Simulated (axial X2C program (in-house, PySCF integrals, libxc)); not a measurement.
## Ω levels of IPaI from open-shell CI on f2 s1 d(πδ)0

Computed with an in-house all-electron X2C program for linear molecules (integrals from PySCF): two-component X2C with atomic mean-field Coulomb and Gaunt terms, basis I dyall-v3z, Pa dyall-v3z (cores contracted in-house). Orbitals come from Hartree–Fock averaged over the configuration Pa f2 s1 d(πδ)0; CI then distributes these electrons over the f, s, d(πδ) shells of Pa.

I–Pa–I held linear, both bonds 3.074 Å (near the minimum of the configuration average).

Active spinors (ω > 0):

```json
{"shell": "f", "ω": "5/2", "ε (eV)": "4.19", "character": "100% Pa f"}
{"shell": "f", "ω": "1/2", "ε (eV)": "4.26", "character": "97% Pa f"}
{"shell": "f", "ω": "3/2", "ε (eV)": "4.29", "character": "100% Pa f"}
{"shell": "f", "ω": "7/2", "ε (eV)": "4.59", "character": "100% Pa f"}
{"shell": "f", "ω": "5/2", "ε (eV)": "4.71", "character": "100% Pa f"}
{"shell": "f", "ω": "3/2", "ε (eV)": "4.76", "character": "99% Pa f"}
{"shell": "f", "ω": "1/2", "ε (eV)": "4.77", "character": "97% Pa f"}
{"shell": "s", "ω": "1/2", "ε (eV)": "-3.44", "character": "57% Pa s, 39% Pa d"}
{"shell": "d(πδ)", "ω": "3/2", "ε (eV)": "0.78", "character": "99% Pa d"}
{"shell": "d(πδ)", "ω": "5/2", "ε (eV)": "0.90", "character": "100% Pa d"}
{"shell": "d(πδ)", "ω": "1/2", "ε (eV)": "1.66", "character": "84% Pa d, 6% I p, 6% I d"}
{"shell": "d(πδ)", "ω": "3/2", "ε (eV)": "1.79", "character": "83% Pa d, 8% I p, 6% I d"}
```

Lowest levels of this model:

| Ω | energy (cm⁻¹) | g∥ | configuration |
| --- | --- | --- | --- |
| 7/2 | 0 | 4.94 | 97% f2 s1 |
| 5/2 | 79 | 3.34 | 95% f2 s1 |
| 9/2 | 234 | 8.41 | 88% f2 s1 + 12% f2 d(πδ)1 |
| 3/2 | 388 | 1.91 | 95% f2 s1 + 5% f2 d(πδ)1 |
| 1/2 | 632 | 0.56 | 96% f2 s1 |
| 11/2 | 960 | 8.36 | 100% f2 d(πδ)1 |
| 7/2 | 1165 | 6.41 | 87% f2 s1 + 13% f2 d(πδ)1 |
| 1/2 | 1502 | 1.01 | 88% f2 s1 + 12% f2 d(πδ)1 |
| 5/2 | 1507 | 4.73 | 89% f2 s1 + 11% f2 d(πδ)1 |
| 3/2 | 1617 | 2.86 | 88% f2 s1 + 12% f2 d(πδ)1 |
| 9/2 | 2537 | 6.91 | 86% f2 d(πδ)1 + 14% f2 s1 |
| 7/2 | 3708 | 5.46 | 73% f2 d(πδ)1 + 27% f2 s1 |
| 11/2 | 3935 | 12.33 | 92% f2 s1 + 8% f2 d(πδ)1 |
| 13/2 | 4002 | 12.30 | 100% f2 d(πδ)1 |
| 9/2 | 4060 | 8.55 | 81% f2 s1 + 19% f2 d(πδ)1 |
| 3/2 | 4361 | 1.55 | 73% f2 s1 + 26% f2 d(πδ)1 |
| 5/2 | 4411 | 4.00 | 51% f2 s1 + 49% f2 d(πδ)1 |
| 1/2 | 4499 | 0.67 | 76% f2 s1 + 24% f2 d(πδ)1 |
| 9/2 | 4585 | 9.75 | 91% f2 s1 + 9% f2 d(πδ)1 |
| 5/2 | 4707 | 4.68 | 61% f2 s1 + 39% f2 d(πδ)1 |
| 3/2 | 4795 | 2.10 | 83% f2 s1 + 17% f2 d(πδ)1 |
| 1/2 | 4809 | 1.10 | 81% f2 s1 + 19% f2 d(πδ)1 |
| 7/2 | 4823 | 7.98 | 92% f2 s1 + 8% f2 d(πδ)1 |
| 11/2 | 5426 | 10.64 | 94% f2 d(πδ)1 + 6% f2 s1 |
| 15/2 | 7140 | 16.18 | 100% f2 d(πδ)1 |
| 11/2 | 7176 | 11.36 | 56% f2 s1 + 44% f2 d(πδ)1 |
| 13/2 | 7639 | 15.94 | 94% f2 s1 + 6% f2 d(πδ)1 |
| 13/2 | 8528 | 14.18 | 98% f2 d(πδ)1 |
| 17/2 | 10267 | 19.99 | 100% f2 d(πδ)1 |
| 13/2 | 11374 | 14.48 | 97% f2 d(πδ)1 |

g∥ is the magnitude of 2⟨Lz + ge Sz⟩ for the +Ω component.

Q: From Ω and g∥ of the lowest level, whose 2⟨Lz + ge Sz⟩ is positive, find ⟨Sz⟩ and ⟨Lz⟩ (ge = 2.0023).

A: Ω = ⟨Lz⟩ + ⟨Sz⟩ = 7/2 and ⟨Lz⟩ + ge⟨Sz⟩ = 2.470, so ⟨Sz⟩ = -1.03 and ⟨Lz⟩ = 4.53.

Occupations of the active spinors in the lowest level by ω, shell by shell in order of energy: -7/2: 0.00; -5/2: 0.00 0.00 0.00; -3/2: 0.00 0.00 0.00 0.00; -1/2: 0.01 0.00 0.79 0.00; 1/2: 0.20 0.01 0.18 0.02; 3/2: 0.76 0.01 0.01 0.00; 5/2: 0.96 0.01 0.00; 7/2: 0.03. The leading determinant has weight 0.75 among 143.

This point took 13 s on 1 thread of Arm Neoverse V1 (shared host).

Dynamic correlation is missing, so gaps between terms are too wide and other configurations may lie lower; the lowest level listed is that of this model, not necessarily the ground state. At most 4 roots were kept for each Ω > 0 (twice that for Ω = 0) within 2.2 eV of the lowest, so higher up levels can be missing between those listed; levels with Ω > 0 are doubly degenerate and listed once, Ω = 0 levels singly. States that fill the shells left empty in the average are placed too high. The molecule was held linear; bending was not examined.
